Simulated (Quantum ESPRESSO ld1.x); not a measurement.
The table gives one normalised radial function P(r) = r R(r) of Lr in [Hg] 5f14 6p5 7s2 7p2 (r in bohr). Method: scalar-relativistic Kohn-Sham, LDA (Slater exchange, Perdew-Wang correlation), spin-polarised, spherical densities, point nucleus; open shells are filled with parallel spins first (spin-orbit coupling, left out, can overturn this in heavy ions); computed with ld1.x of Quantum ESPRESSO 7.5.

r,P
0.001542,0.0020
0.00214,0.0034
0.002971,0.0055
0.004125,0.0090
0.005726,0.0143
0.007949,0.0220
0.01112,0.0326
0.01544,0.0444
0.02144,0.0534
0.02976,0.0515
0.04131,0.0283
0.05734,-0.0187
0.0796,-0.0661
0.1105,-0.0626
0.1534,0.0191
0.2147,0.1004
0.298,0.0411
0.4137,-0.1124
0.5742,-0.1179
0.7971,0.0880
1.107,0.2436
1.536,0.1316
2.132,-0.1816
2.96,-0.4628
4.142,-0.5289
5.75,-0.3747
7.983,-0.1654
11.08,-0.0418
15.38,-0.0054

Which n and l does it have? It may be an empty orbital.

Answer. n = 7, l = 1: the number of nodes gives n - l - 1 = 5, the rise at small r (about r^(l+1), flatter next to the nucleus through relativity) gives l, and the extent must fit the shell. The curve is that of 7p up; the table hardly tells the two spins apart. 7p up: eigenvalue -3.173 eV, 5 radial nodes at r = 0.0510, 0.144, 0.326, 0.706, 1.79 bohr, <r> = 4.48 bohr, 90 % of the charge inside 6.60 bohr.

Run time: the run behind this took 1.7 s of wall time on one thread (processor not recorded).
